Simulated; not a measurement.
Consider the ligand exchange at a B–N bond: `CCB(N)F` + HBr → `CCB(F)Br` + NH₃.

Computed with an electronic-structure code on PBE0-D4/def2-TZVP structures; ΔE is electronic, products minus reactants. CCSD(T)/CBS adds triple-zeta CCSD(T) − MP2 to the extrapolated MP2 energy (def2 sets, frozen cores). This one scheme is used for every species. Functionals use def2-TZVPP. For Br outer-core shells are correlated without core-valence functions, which leaves a few kJ/mol of doubt a bond. Scalar relativity is left out up to krypton. One conformer a species, not always the lowest.

`CCB(N)F`:

```xyz
12

C     0.415    0.395    1.593
C     0.467   -0.475    0.336
B    -0.676   -0.151   -0.693
N    -0.471    0.069   -2.057
F    -1.946   -0.081   -0.248
H    -0.558    0.317    2.083
H     0.575    1.450    1.354
H     1.178    0.102    2.317
H     0.356   -1.528    0.627
H     1.451   -0.400   -0.137
H    -1.227    0.257   -2.693
H     0.437    0.045   -2.482
```

HBr:

Z-matrix (Å, degrees):
```
Br
H 1 1.420
```

`CCB(F)Br`:

Z-matrix (Å, degrees):
```
C
C 1 1.524
H 1 1.092 2 111.2
H 1 1.092 2 111.4 3 -120.2
H 1 1.092 2 111.4 3 120.2
B 2 1.556 1 115.4 3 -179.9
H 2 1.097 1 111.1 3 57.5
H 2 1.098 1 111.1 3 -57.4
Br 6 1.928 2 121.5 1 -179.7
F 6 1.317 2 122.3 1 0.4
```

NH₃:

Cartesian coordinates in Å:
```
N 0.116 -0.136 0.218
H -0.791 -0.516 -0.024
H -0.018 0.847 0.419
H 0.693 -0.195 -0.612
```

| species | r2SCAN-D4 energy (Eh) |
| --- | --- |
| `CCB(N)F` | -259.96192 |
| HBr | -2574.74147 |
| `CCB(F)Br` | -2778.14106 |
| NH₃ | -56.54866 |

(1) Work out ΔE.

Largest T1 diagnostic among the species: 0.011.

## Answers

(1) ΔE = (-2778.14106) + (-56.54866) − (-259.96192) − (-2574.74147) = 0.01367 Eh = +35.9 kJ/mol. CCSD(T)/CBS gives +34.8 kJ/mol.

In def2-TZVPP, CCSD(T) changes the Hartree–Fock value by −7.0 kJ/mol (the triples alone add −2.2 kJ/mol) and MP2 changes it by −11.8 kJ/mol. Leaving LDA and LC-ωPBE aside and taking each functional with its dispersion term where it has one, the values, not all of them listed here, spread over 13.4 kJ/mol, from revPBE-D4 to CAM-B3LYP-D4. LDA lies +9.9 kJ/mol from PBE without D4. From BLYP to BHLYP (50 % exact exchange), in def2-TZVPP and without D4, ΔE moves by +4.5 kJ/mol.

Wall times of runs on species here (2 to 12 atoms): LC-wPBE/def2-TZVPP single point (3 runs), 0.55 to 1.9 s each; PBE0-D4/def2-TZVPP single point (4 runs), 0.46 to 2.4 s each; PBE-D4/def2-TZVPP single point (4 runs), 0.55 to 2 s each; B3LYP-D4/def2-TZVPP single point (4 runs), 0.55 to 3.6 s each; PBE0-D4/def2-TZVP relaxation (4 runs), 2.4 to 28 s each; CCSD(T)/def2-TZVPP single point (4 runs), 0.89 s to 2.7 min each. They ran on 2 to 4 threads of AMD EPYC 7R13 or Arm Neoverse V2. The hosts were shared, and the program was a development build.
